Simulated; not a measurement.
GaH2(NCO) (CH₂GaNO). Charge 0, multiplicity 1. Geometry B3LYP-D4/def2-SVP, basis def2-TZVP.

```
run  HOMO (eV)  LUMO (eV)
  A      -9.37      -1.25
  B     -10.78       0.09
  C      -8.33      -1.79
  D      -7.07      -2.46
  E      -8.12      -1.97
  F      -6.78      -2.75
```

LC-ωPBE has ω = 0.4 bohr⁻¹.

Problem. The runs used BHLYP, LC-ωPBE, PBE, PBE0, r2SCAN, r2SCAN0. Estimate which is which.

Solution. A BHLYP (50 % exact exchange); B LC-ωPBE (range-separated); C r2SCAN0 (25 % exact exchange); D r2SCAN (0 % exact exchange); E PBE0 (25 % exact exchange); F PBE (0 % exact exchange). Exact exchange lowers occupied and raises empty levels; among semilocal functionals meta-GGAs tend to open the gap a little, and such runs are hard to tell apart. The gap grows from 4.04 eV (PBE) to 10.87 eV (LC-ωPBE).

Cost: 6 timed runs behind this (inputs of 6 atoms) needed 0.75 to 1.8 s of wall time each (median 1.3 s), on 4 threads of AMD EPYC 7B13. Among them: LC-wPBE/def2-TZVP single point, 1.1 s. The hosts were shared, so the times are rough. The program was a development build.
